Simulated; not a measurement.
Reaction (atomization): `[SH][GaH][CH2][SbH2]` → C• + Ga• + 6 H• + S• + Sb•

Computed with an electronic-structure code on PBE0-D4/def2-TZVP structures; ΔE is electronic, products minus reactants. CCSD(T)/CBS is the MP2 limit (def2-TZVPP, def2-QZVPP) plus CCSD(T) − MP2 in def2-TZVPP, frozen cores. This one scheme is used for every species, atoms too. For atomizations the MP2-based limit and the directly extrapolated one differ by several kJ/mol either way, and by 10 to 25 for some Ge, Se and Sn compounds, so smaller differences from it don't rank the levels. DFT in def2-TZVPP. B3LYP here is the variant with VWN-RPA as its local correlation; programs differ in this. HSE06 is defined as in plane-wave codes. Open shells (•) are unrestricted, without spin–orbit coupling. Spin–orbit coupling would lower the free atoms: a little for C, S; clearly for Ga. def2 core potentials past Kr. For Ga, Sb outer-core shells are correlated without core-valence functions, so the limit isn't a true one: a few kJ/mol of doubt a bond, and 10 to 20 or more in all where bonds break to atoms. Scalar relativity is left out up to krypton. One conformer a species, not always the lowest.

| level | ΔE (kJ/mol) | difference from CCSD(T)/CBS |
| --- | --- | --- |
| LDA (SPW92) | 3251.3 | 397.5 |
| PBE-D4 | 2857.1 | 3.3 |
| revPBE-D4 | 2792.7 | -61.1 |
| BLYP-D4 | 2810.7 | -43.1 |
| r2SCAN-D4 | 2841.6 | -12.2 |
| B97M-V | 2877.2 | 23.4 |
| PBE0-D4 | 2821.7 | -32.1 |
| B3LYP-D4 | 2826.4 | -27.4 |
| r2SCANh-D4 | 2825.7 | -28.1 |
| r2SCAN0-D4 | 2803.5 | -50.3 |
| HSE06-D4 | 2821.4 | -32.4 |
| CAM-B3LYP-D4 | 2830.9 | -22.9 |
| ωB97X-V | 2864.7 | 10.9 |
| ωB97M-V | 2831.4 | -22.4 |
| B2PLYP | 2783.1 | -70.7 |
| PBE | 2828.4 | -25.4 |
| BLYP | 2750.3 | -103.5 |
| r2SCAN | 2834.9 | -18.9 |
| PBE0 | 2797.0 | -56.8 |
| B3LYP | 2779.6 | -74.2 |
| r2SCANh | 2818.3 | -35.5 |
| r2SCAN0 | 2795.2 | -58.6 |
| HSE06 | 2797.9 | -55.9 |
| BHLYP | 2722.8 | -131.0 |
| CAM-B3LYP | 2805.0 | -48.8 |
| LC-ωPBE | 2786.8 | -67.0 |
| HF/def2-SVP | 1967.8 | -886.0 |
| MP2/def2-SVP | 2611.3 | -242.5 |
| CCSD/def2-SVP | 2590.3 | -263.5 |
| CCSD(T)/def2-SVP | 2624.2 | -229.6 |
| HF/def2-TZVPP | 1977.2 | -876.6 |
| MP2/def2-TZVPP | 2766.3 | -87.5 |
| SCS-MP2/def2-TZVPP | 2771.7 | -82.1 |
| CCSD/def2-TZVPP | 2730.6 | -123.2 |
| CCSD(T)/def2-TZVPP | 2778.7 | -75.1 |
| HF/def2-QZVPP | 1980.3 | -873.5 |
| MP2/def2-QZVPP | 2810.5 | -43.3 |
| SCS-MP2/def2-QZVPP | 2823.9 | -29.9 |
| HF/CBS(def2) | 1980.9 | -872.9 |
| MP2/CBS(def2) | 2841.4 | -12.4 |
| CCSD(T)/CBS | 2853.8 | 0 |

Largest T1 diagnostic among the species: 0.014.

At CCSD(T), def2-SVP lies −229.6 kJ/mol from the extrapolated value and def2-TZVPP −75.1 kJ/mol: correlation converges slowly with the basis, and small sets miss more of it in the bonded molecule than in its fragments. From r2SCAN to r2SCAN0 (25 % exact exchange), in def2-TZVPP and without D4, ΔE moves by −39.7 kJ/mol: exact exchange takes away binding that semilocal exchange gives to molecules.

Wall times of runs on species here (10 atoms): revPBE-D4/def2-TZVPP single point, 3.1 s; LC-wPBE/def2-TZVPP single point, 4.4 s; B3LYP-D4/def2-TZVPP single point, 9 s; wB97X-V/def2-TZVPP single point, 14 s; MP2/def2-QZVPP single point, 37 s; CCSD(T)/def2-TZVPP single point, 6.9 min. They ran on 4 threads of Arm Neoverse V1. The hosts were shared with other jobs. The program was a development build.
